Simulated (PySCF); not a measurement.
# Si3GeH8O4

The system: Si3GeH8O4, a molecule; neutral, singlet. The structure, one conformer, was relaxed in the gas phase by PBE0-D3(BJ)/def2-SVP. No frequency run checks that it is a minimum.

SMILES: O[Si]1([GeH3])O[SiH2]O[SiH2]O1

Coordinates in Å:
```
O1     -0.652    0.032   -1.244
Si2    -2.186   -0.254   -0.673
O3     -2.035   -0.943    0.833
Si4    -0.701   -1.341    1.744
O5      0.643   -0.905    0.869
Si6     0.864   -0.077   -0.560
O7      1.885   -0.900   -1.555
Ge8     1.794    2.066   -0.178
H9     -2.881   -1.199   -1.585
H10    -2.927    1.028   -0.554
H11    -0.679   -2.808    1.980
H12    -0.736   -0.586    3.023
H13     1.623   -1.787   -1.823
H14     3.156    2.216   -0.875
H15     1.982    2.293    1.333
H16     0.841    3.152   -0.712
```

Shieldings: GIAO PBE0/pcSseg-1. Shifts are against computed references at the same level: H TMS (σ 31.27 ppm), Si TMS (σ 352.0 ppm). Core levels by delta-SCF with SCAN, pcX-2 on the ionised atom and pcseg-1 elsewhere, spin-free X2C (2p3/2 is the spin-free 2p value less a third of a first-order spin-orbit splitting); from the vacuum level, for chosen atoms.

(1) Give the NMR and core-level values of the distinct atoms.

(2) By CAM-B3LYP/def2-SVPD (TDDFT singlets, Tamm-Dancoff triplets, ionisation by delta-SCF), where does absorption start, and what does vertical ionisation take?

Results:

(1) 
```tsv
atoms	bonded to	σ (ppm)	δ (ppm)	core level (eV)
O1 O5	2 Si	211.7	-	1s 537.95
Si2	2 O + 2 H	385.3	-33.3	2p3/2 108.19
O3	2 Si	251.9	-	1s 538.11
Si4	2 O + 2 H	385.4	-33.4	-
Si6	1 Ge + 3 O	390.1	-38.1	2p3/2 108.11
O7	1 Si + 1 H	249.3	-	1s 538.73
Ge8	1 Si + 3 H	1684.1	-	-
H9	1 Si	26.13	5.14	-
H10	1 Si	26.09	5.18	-
H11	1 Si	26.12	5.15	-
H12	1 Si	26.09	5.18	-
H13	1 O	28.77	2.50	-
H14 H15 H16	1 Ge	27.74	3.52	-
```

Values are those of this one static structure, with the three H of a rotating XH3 group averaged; atoms that internal rotation interchanges would show their mean in an NMR spectrum.

(2) The lowest singlet lies at 7.29 eV (f 0.058), the strongest of the first 6 at 7.90 eV (f 0.101), the lowest triplet at 6.65 eV; vertical ionisation takes 10.23 eV.

Shieldings and excitations lack spin-orbit coupling, which matters at and next to atoms heavier than Zn.

Cost: 3 timed runs behind this (inputs of 16 atoms) took 56 s to 10 min of wall time each, on one thread of Arm Neoverse V1. Among them: PBE0/pcSseg-1 NMR shielding, 56 s; TDDFT CAM-B3LYP/def2-SVPD, 10 min. Each time covers all that its run computed. The hosts were shared, so the times are rough.
